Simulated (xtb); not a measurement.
H4As2F4Ga2, singlet, at a GFN2-xTB geometry (such geometries of metal compounds can be far from the true shape); GFN1-xTB (xtb 6.7.1).

xtb was given this input:
```
$ xtb mol.xyz --gfn 1 --etemp 1000 --json

# file mol.xyz
12

Ga     1.26531324     1.17305256     0.54146804
Ga    -0.96081441    -1.08955435    -0.41090801
As     0.32204040     3.33058346     0.07443057
H     -0.22281434     3.36374378     1.48172250
H     -0.90975277     2.61474262    -0.38571392
F      2.73892581     0.41405079     1.17682113
F      0.72150626    -0.11475080    -1.06864127
As    -0.84601771    -3.47434229    -0.41827585
H     -1.55210633    -3.47678547     0.91491276
H      0.47260851    -3.35986031     0.28907711
F     -0.19809595    -0.14818381     1.27370445
F     -2.14413035     0.18374569    -0.82638047
```

The log (banner, timings and long lists left out):

```
   ID    Z sym.   atoms
    1   31 Ga     1, 2
    2   33 As     3, 8
    3    1 H      4, 5, 9, 10
    4    9 F      6, 7, 11, 12

           -------------------------------------------------
          |                Calculation Setup                |
           -------------------------------------------------

           -------------------------------------------------
          |                 G F N 1 - x T B                 |
           -------------------------------------------------

          ...................................................
          :                      SETUP                      :
          :.................................................:
          :  # basis functions                  64          :
          :  # atomic orbitals                  60          :
          :  # shells                           28          :
          :  # electrons                        48          :
          :  # halogen bonds                     0          :
          :  max. iterations                   250          :
          :  Hamiltonian                  GFN1-xTB          :
          :  restarted?                      false          :
          :  GBSA solvation                  false          :
          :  PC potential                    false          :
          :  electronic temp.         1000.0000000     K    :
          :  accuracy                    1.0000000          :
          :  -> integral cutoff          0.2500000E+02      :
          :  -> integral neglect         0.1000000E-07      :
          :  -> SCF convergence          0.1000000E-05 Eh   :
          :  -> wf. convergence          0.2000000E-04 e    :
          :  Broyden damping             0.4000000          :
          :  net charge                          0          :
          :  unpaired electrons                  0          :
          ...................................................

 iter      E             dE          RMSdq      gap      omega  full diag
   1    -30.0857679 -0.300858E+02  0.460E+00    4.37       0.0  T
   2    -29.6817022  0.404066E+00  0.585E+00    3.11       1.0  T
   3    -30.3621375 -0.680435E+00  0.194E+00    4.03       1.0  T
   4    -30.3661684 -0.403085E-02  0.705E-01    3.88       1.0  T
   5    -30.3666596 -0.491258E-03  0.602E-01    3.86       1.0  T
   6    -30.3771754 -0.105158E-01  0.151E-02    3.97       1.9  T
   7    -30.3771759 -0.492948E-06  0.108E-02    3.97       2.7  T
[...]
         :: total energy             -30.345094513234 Eh    ::
[...]
             Fermi-level           -0.3469917 Eh           -9.4421 eV

  Mulliken/CM5 charges         n(s)   n(p)   n(d)
     1Ga    0.58244  0.60435   1.189  0.870  0.359
     2Ga    0.57703  0.59989   1.172  0.892  0.360
     3As    0.09089 -0.03390   1.831  3.042  0.035
     4H     0.02060  0.08374   0.979  0.000  0.000
     5H     0.05416  0.12067   0.946  0.000  0.000
     6F    -0.36485 -0.37836   1.797  5.567  0.000
     7F    -0.36310 -0.37590   1.803  5.560  0.000
     8As    0.09062 -0.03387   1.829  3.045  0.035
     9H     0.02009  0.08342   0.980  0.000  0.000
    10H     0.03484  0.09965   0.965  0.000  0.000
    11F    -0.36044 -0.37345   1.804  5.557  0.000
    12F    -0.38228 -0.39623   1.798  5.584  0.000

Wiberg/Mayer (AO) data.
largest (>0.10) Wiberg bond orders for each atom

 ---------------------------------------------------------------------------
     #   Z sym  total        # sym  WBO       # sym  WBO       # sym  WBO
 ---------------------------------------------------------------------------
     1  31 Ga   3.069 --     3 As   1.020     6 F    0.952    11 F    0.483
                             7 F    0.463
     2  31 Ga   3.110 --     8 As   1.022    12 F    0.913     7 F    0.527
                            11 F    0.504
     3  33 As   3.083 --     1 Ga   1.020     4 H    0.944     5 H    0.944
                             6 F    0.106
     4   1 H    1.000 --     3 As   0.944
     5   1 H    1.002 --     3 As   0.944
     6   9 F    1.107 --     1 Ga   0.952     3 As   0.106
     7   9 F    1.143 --     2 Ga   0.527     1 Ga   0.463
     8  33 As   3.077 --     2 Ga   1.022    10 H    0.948     9 H    0.944
     9   1 H    0.999 --     8 As   0.944
    10   1 H    0.999 --     8 As   0.948
    11   9 F    1.147 --     2 Ga   0.504     1 Ga   0.483
    12   9 F    1.080 --     2 Ga   0.913
 ---------------------------------------------------------------------------

Topologies differ in total number of bonds
Writing topology from bond orders to xtbtopo.mol

 dipole moment from electron density (au)
     X       Y       Z
  -0.6080  -0.1775   0.0254  total (Debye):    1.611

           -------------------------------------------------
          | TOTAL ENERGY              -30.345094513234 Eh   |
          | GRADIENT NORM               0.042974257373 Eh/α |
          | HOMO-LUMO GAP               3.971932375208 eV   |
           -------------------------------------------------

normal termination of xtb
```
